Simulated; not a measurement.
Results of a calculation; reference values are marked as such.
Valence configurations of the neptunium ion Np+ (all share [Rn]). Level of theory: non-relativistic Kohn-Sham, LDA (Slater exchange, Perdew-Wang correlation), spin-unpolarised, spherical densities, point nucleus; relativity is left out, which matters for an element this heavy (a radial shooting solver on a logarithmic mesh with Libxc functionals). Energies are relative to 5f4 6d1 7s1; eigenvalues in eV.

valence              E (eV)    e(5f)    e(6d)   e(7p)   e(7s)
5f5 6d1              -6.394  -10.840   -6.597       -       -
5f5 7s1              -6.269  -12.946        -       -  -7.708
5f4 6d2              -0.784  -14.738   -7.716       -       -
5f4 6d1 7s1           0.000  -16.964   -9.259       -  -8.185
5f4 7s2               1.407  -19.308        -       -  -9.082
5f4 6d1 7p1           2.662  -17.854   -9.976  -6.003       -
5f3.5 6d1 7s1 7p0.5   6.455  -20.648  -10.986  -6.229  -9.085
5f3 6d2 7s1           9.211  -21.127  -10.379       -  -8.566
5f3 6d1 7s2          11.394  -23.565  -12.032       -  -9.465
5f2 6d2 7s2          24.526  -27.938  -13.183       -  -9.791

NIST lists [Rn] 5f4 6d1 7s1 as the ground configuration; this level of theory puts 5f5 6d1 lower, by 6.394 eV. The energies are those of spherical spin-averaged densities, not of single terms. Relativity is left out, which favours d and f over s occupation in heavy atoms.

Run times: 10 timed runs behind this took 0.15 to 0.17 s of wall time each (median 0.16 s), on one thread (processor not recorded).
